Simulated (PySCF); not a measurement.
Intended: C₃H₈N, doublet, at a GFN2-xTB geometry, MP2/STO-3G (PySCF).

Here is a job for PySCF.
```python
from pyscf import gto, scf, mp

mol = gto.M(
    atom='''
C    -1.079160    0.804717    0.469369
C    -0.048364   -0.005938   -0.328049
C     1.394288    0.341077    0.076155
N    -0.217119   -1.390650   -0.337606
H    -0.899616    1.871028    0.355662
H    -1.006001    0.550293    1.525219
H    -2.089542    0.583745    0.128694
H    -0.140417    0.303640   -1.393142
H     1.604981    1.388797   -0.120265
H     1.528821    0.142308    1.136300
H     2.086945   -0.280873   -0.482225
H    -1.165927   -1.663528   -0.091855
''',
    basis='sto-3g',
    charge=0,
    spin=1,
    verbose=5,
)

mf = scf.UHF(mol)
mf.max_cycle = 2
mf.kernel()

pt = mp.MP2(mf)
pt.kernel()
print('E(MP2) = %.10f' % pt.e_tot)
```

The log (banner, timings and long lists left out):

```
   0.67138925   0.6905222    0.72373859]
  beta  mo_energy =
[-15.46078787 -11.10363133 -11.102498   -11.09562608  -1.57967091
  -1.19791189  -1.16186794  -0.81292933  -0.57480846  -0.53775144
  -0.48359643  -0.42887144  -0.4003081   -0.35870622  -0.33911533
  -0.23985797  -0.12668472   0.48406331   0.49864292   0.51262889
   0.57002409   0.59082348   0.60826903   0.61424651   0.62419155
   0.67138925   0.6905222    0.72373859]
multiplicity <S^2> = 0.75  2S+1 = 2
E1 = -483.5773006338045  E2 = 185.59720556028537  Ecoul = 210.7634706216872  Exc = -25.166265061401816
cycle= 1 E= -170.499843556327  delta_E= 0.511  |g|= 0.262  |ddm|= 2.84
  alpha mo_energy =
[-15.137426   -11.16177619 -11.05790646 -11.04641675  -1.13751167
  -0.96709168  -0.92331982  -0.76813902  -0.62528833  -0.58672191
  -0.56479092  -0.52873797  -0.4914006   -0.48515345  -0.45897667
  -0.29102771  -0.2840237    0.56717745   0.5901407    0.603555
   0.68363439   0.70304133   0.71855354   0.73349892   0.74363073
   0.75571723   0.78534169   0.8709474 ]
  beta  mo_energy =
[-15.11902143 -11.16098152 -11.05731857 -11.0450013   -1.10012084
  -0.92383337  -0.91746482  -0.73147908  -0.60059667  -0.57915695
  -0.55743933  -0.52563283  -0.47900334  -0.44534066  -0.43827035
  -0.2495309    0.31549608   0.60103702   0.60239835   0.61349335
   0.69434562   0.70722594   0.72727646   0.74002131   0.7547622
   0.76693644   0.80292249   0.88969105]
multiplicity <S^2> = 0.75233581  2S+1 = 2.0023344
E1 = -483.3874957777198  E2 = 185.34116867422338  Ecoul = 210.48584321219343  Exc = -25.144674537970047
cycle= 2 E= -170.566075586304  delta_E= -0.0662  |g|= 0.0894  |ddm|= 0.417
SCF not converged.
SCF energy = -170.566075586304 after 2 cycles  <S^2> = 0.75233581  2S+1 = 2.0023344

******** <class 'pyscf.mp.ump2.UMP2'> ********
nocc = (np.int64(17), np.int64(16)), nmo = (28, 28)
E1 = -483.3874957777198  E2 = 185.34116867422338  Ecoul = 210.48584321219343  Exc = -25.144674537970047
transform (ia|jb) incore
Init E(MP2) = -0.186340406681099
cycle = 1  E_corr(MP2) = -0.187027128180751  dE = -0.0006867215  norm(t2) = 0.00549388
cycle = 2  E_corr(MP2) = -0.187079401482952  dE = -5.22733022e-05  norm(t2) = 0.000224092
cycle = 3  E_corr(MP2) = -0.187079825308225  dE = -4.23825273e-07  norm(t2) = 1.30392e-05
cycle = 4  E_corr(MP2) = -0.187079914171491  dE = -8.88632664e-08  norm(t2) = 9.0417e-07
E(UMP2) = -170.753155500476  E_corr = -0.187079914171491
E(SCS-UMP2) = -170.77257548753  E_corr = -0.206499901225627
E_corr(same-spin) = -0.0207646105155719
E_corr(oppo-spin) = -0.166315303655919
E(MP2) = -170.7531555005
```

Q: Why isn't this the intended calculation, and what should change?

A: The correlated step ran on an unconverged SCF. The run doesn't converge: `SCF not converged.`. Mend: converge the SCF first.
```diff
 mf = scf.UHF(mol)
-mf.max_cycle = 2
 mf.kernel()
```
The mended run converges to -170.75788 Eh.
